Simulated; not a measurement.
Reactions of `CCCC(CC)CC`.

Calculated with an electronic-structure code (gas phase, PBE0-D4/def2-TZVP geometries, no zero-point term in ΔE). CCSD(T)/CBS is the MP2 limit (def2-TZVPP, def2-QZVPP) plus CCSD(T) − MP2 in def2-TZVPP, frozen cores. This one scheme is used for every species, atoms too. Functionals use def2-TZVPP. B3LYP here is the variant with VWN-RPA as its local correlation; programs differ in this. Open shells (•) are unrestricted, without spin–orbit coupling. Spin–orbit coupling would lower the free atoms: a little for C. Elements past krypton have def2 core potentials. For Te outer-core shells are correlated without core-valence functions, so the limit isn't a true one: a few kJ/mol of doubt a bond, and 10 to 20 or more in all where bonds break to atoms. One conformer a species, not always the lowest.

```tsv
reaction	B3LYP-D4 (kJ/mol)	HF/CBS(def2) (kJ/mol)
`CCCC(CC)CC` + H₂Te → `CCC[TeH]` + `CCCCC`	-8	-15
`CCCC(CC)CC` → `CCCC(C)CC` + `[CH2]` (triplet)	422	278
`CCCC(CC)CC` + `NBS` → `CCB(N)S` + `CCCCCC`	-36	-37
`CCCC(CC)CC` + CH₄ → `CCCC(C)CC` + `CC`	4	-8
`CCCC(CC)CC` + `OCC=S` → `COCC=S` + `CCCC(C)CC`	48	29
`CCCC(CC)CC` + `NB[SiH2][SiH3]` → `CB(N)[SiH2][SiH3]` + `CCC(CC)CC`	-47	-41
`CCCC(CC)CC` → `CCC(CC)CC` + `[CH2]` (triplet)	427	286
`CCCC(CC)CC` + H₂ → `CCC(C)CC` + `CC`	-66	-90
`CCCC(CC)CC` → `CC(C)C(C)C(C)C`	4	17
`CCCC(CC)CC` → 8 C• + 18 H•	10376	7909
```

Q: Give the CCSD(T)/CBS values in the same order. (Best estimate.)

A: Computed: -7, 432, -32, 5, 52, -43, 436, -59, 1, 10369 kJ/mol.

Largest T1 diagnostic: 0.016, for `OCC=S`.

Wall times of runs on species here (2 to 26 atoms): PBE0-D4/def2-TZVPP single point (19 runs), 0.05 to 10 s each on 2 to 6 threads, plus one NVIDIA H100 GPU for 7 of the runs; CCSD(T)/def2-TZVPP single point (19 runs), 0.1 s to 4.4 min each on 2 to 6 threads, plus one NVIDIA H100 GPU for 7 of the runs. They ran on various AMD EPYC, Arm Neoverse and Intel Xeon processors (where recorded). Some hosts and some GPUs were shared, and the program was a development build.
